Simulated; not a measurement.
Reactions of BFH₂O, SMILES `OBF`.

Isolated molecules relaxed with PBE0-D4/def2-TZVP; ΔE leaves out vibrations. CBS: MP2 limit from def2 TZ/QZ plus the TZ coupled-cluster correction, frozen cores. Small cases extrapolate CCSD(T) itself. Functionals use def2-TZVPP. No spin–orbit coupling; open shells (•) take unrestricted orbitals. Spin–orbit coupling would lower the free atoms: a little for F. For As, Ge outer-core shells are correlated without core-valence functions, so the limit isn't a true one: a few kJ/mol of doubt a bond, and 10 to 20 or more in all where bonds break to atoms. Scalar relativity is left out up to krypton. Each species was taken in one conformer, which may not be the lowest.

| reaction | PBE0-D4 (eV) | ωB97X-V (eV) | CCSD(T)/CBS(def2) (eV) |
| --- | --- | --- | --- |
| `OBF` + H₂O → `OBO` + H–F | 0.14 | 0.17 | 0.15 |
| `OBF` + `[SiH3]S` → `OBS[SiH3]` + H–F | 0.80 | 0.93 | 0.83 |
| `OBF` + `[NH2][AlH2]` → `OB[NH][AlH2]` + H–F | 0.49 | 0.56 | 0.48 |
| `OBF` + `Cl[SiH2]B1CN1` → `FB[SiH2]Cl` + `OB1CN1` | 0.82 | 0.81 | 0.87 |
| `OBF` + `BCCl` → `BC(Cl)BO` + H–F | 1.19 | 1.29 | 1.19 |
| `OBF` + `[SiH3][AsH2]` → `FB[AsH2]` + `O[SiH3]` | 0.99 | 0.89 | 0.88 |
| `OBF` + `CNC` → `CN(C)BF` + H₂O | 0.02 | 0.06 | -0.01 |
| `OBF` + `[NH2][GeH2][OH]` → `[NH2][GeH2][O]BF` + H₂O | -0.14 | -0.15 | -0.18 |
| `OBF` + `[SiH3]N[SiH3]` → `OBN([SiH3])[SiH3]` + H–F | 0.40 | 0.46 | 0.37 |
| `OBF` → `[BH]O`• + F• | 7.32 | 7.46 | 7.54 |

Largest T1 diagnostic: 0.016, for `[BH]O`•.

Extrapolated directly: `OBF` + H₂O → `OBO` + H–F; `OBF` → `[BH]O`• + F•.

Wall-clock times of runs on species here (2 to 13 atoms): PBE0-D4/def2-TZVPP single point (23 runs), 0.15 to 4.9 s each; PBE0-D4/def2-TZVP vibrational analysis (20 runs), 0.8 s to 2.8 min each. They ran on 2 to 4 threads of various AMD EPYC, Arm Neoverse and Intel Xeon processors (where recorded). Some hosts were shared, and the program was a development build.
